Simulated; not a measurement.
Np47+, configuration [Kr] 4d10 (the NIST ground configuration). Calculated with a radial shooting solver on a logarithmic mesh with Libxc functionals: non-relativistic Kohn-Sham, TPSS, spin-polarised, spherical densities, point nucleus; meta-GGA in the generalised Kohn-Sham scheme; relativity is left out, which matters for an element this heavy.

Unscreened Slater integrals over Kohn-Sham orbitals (hartree). They are taken over the spin-up orbitals.

integral,value
"F0(4d,4d)",2.8266
"F2(4d,4d)",1.4456
"F4(4d,4d)",0.98611
"F0(4d,4p)",2.7669
"F2(4d,4p)",1.4172
"G1(4d,4p)",1.7125
"G3(4d,4p)",1.1107
"F0(4d,4s)",2.7471
"G2(4d,4s)",1.3018
"F0(4p,4p)",2.7209
"F2(4p,4p)",1.4229
"F0(4p,4s)",2.7026
"G1(4p,4s)",1.8183
"F0(4s,4s)",2.6867

The calculation behind this took 0.14 s on one thread (processor not recorded).
